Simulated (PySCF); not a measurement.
Computed shifts of a molecule C₅H₆O, PySCF with KT2/pcSseg-1, GIAO, gas phase, equivalent atoms averaged, in ppm (number of nuclei): ¹³C: 158.0 (1), 135.8 (1), 112.2 (1), 111.2 (1), 95.8 (1). ¹H: 7.28 (1), 6.30 (1), 6.28 (1), 6.14 (1), 6.03 (1), 5.52 (1). References: ¹³C against TMS (σ = 185.1 ppm); ¹⁷O against H2O (σ = 330.4 ppm); ¹H against TMS (σ = 31.47 ppm), references at their B3LYP-D3(BJ)/def2-TZVP geometries, non-relativistic. Geometry optimised at ωB97X-D3(BJ)/def2-SVP. One conformer was computed; it need not be the lowest.

**Question.** Pick the molecule that these values belong to.
A. C=C[C@H]1C=CO1
B. C#CC(=C)OC
C. C=CC1=CCO1
D. CC#CCC=O

**Answer.** A, C=C[C@H]1C=CO1
